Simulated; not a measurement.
# One elementary step

Start structure (GaAsH$_{6}$O$_{2}$, closed shell), relaxed at PBE0-D4/def2-TZVP:

Ga1  (-0.100, 1.260, 0.174)
H2  (-1.468, 1.955, -0.080)
O3  (1.305, 1.337, -0.962)
O4  (0.437, 0.849, 1.846)
H5  (-1.095, -2.135, -1.511)
As6  (-0.644, -1.415, -0.259)
H7  (1.124, 1.812, -1.775)
H8  (1.391, 0.750, 1.892)
H9  (-1.541, -2.166, 0.697)
H10  (0.591, -2.248, -0.023)
(Å)

The step: GaH₃O₂ ([OH][GaH][OH]) + AsH₃ → GaAsH₄O₂ ([OH][Ga]([OH])[AsH2]) + H₂; bonds formed: H2–H5; dative contacts that become bonds: Ga1–As6; bonds broken: Ga1–H2, H5–As6. Computed with an electronic-structure code (basis: def2-TZVPP and def2-QZVPP); correlated methods freeze the cores. Filled d shells of the heavier atoms are correlated. The def2 sets are not built for correlating such inner shells, so the correlated values are less sure here. Extrapolation: Hartree–Fock as exp(−7.88 √X), correlation as X^−2.97. Energies below are by CCSD(T) at an estimated basis limit (MP2 extrapolated from triple and quadruple zeta, plus CCSD(T) − MP2 in triple zeta).

(1) What are the electronic barrier and the energy of the step, from the start structure to the end structure? (To be estimated.)

The T1 diagnostic stays at or below 0.014.

## Answers

(1) By the calculation: Barrier 1.908 eV; step energy -0.205 eV (downhill); reverse barrier, their difference, 2.113 eV. Barrier and step energy count from the start structure, the reverse barrier from the end structure.

The saddle point: One imaginary mode of 1327i cm⁻¹.
```
   pair  start (Å)  saddle (Å)  end (Å)
Ga1–As6       2.76        2.54     2.40
  H2–H5       4.35        1.12     0.75
 Ga1–H2       1.56        1.80     3.05
 H5–As6       1.51        1.71     3.97
```

Zero-point energy (harmonic, PBE0-D4): ZPE is 1.571 eV at the start and 1.481 eV at the saddle, so the barrier goes from 1.908 to 1.818 eV.

Labels in which every atom is bracketed show which atoms are joined, not bond orders.

For scale, one of the runs: CCSD(T)/def2-TZVPP, 242 basis functions, launched by `dft run in.yaml --threads 8 --pin off --events-out ev --progress --plain --max-ram 19148MiB`. Hardware: 8 CPU threads of an Intel Xeon Platinum 8488C, shared host. Wall time 76 s; peak host memory 5 GiB.
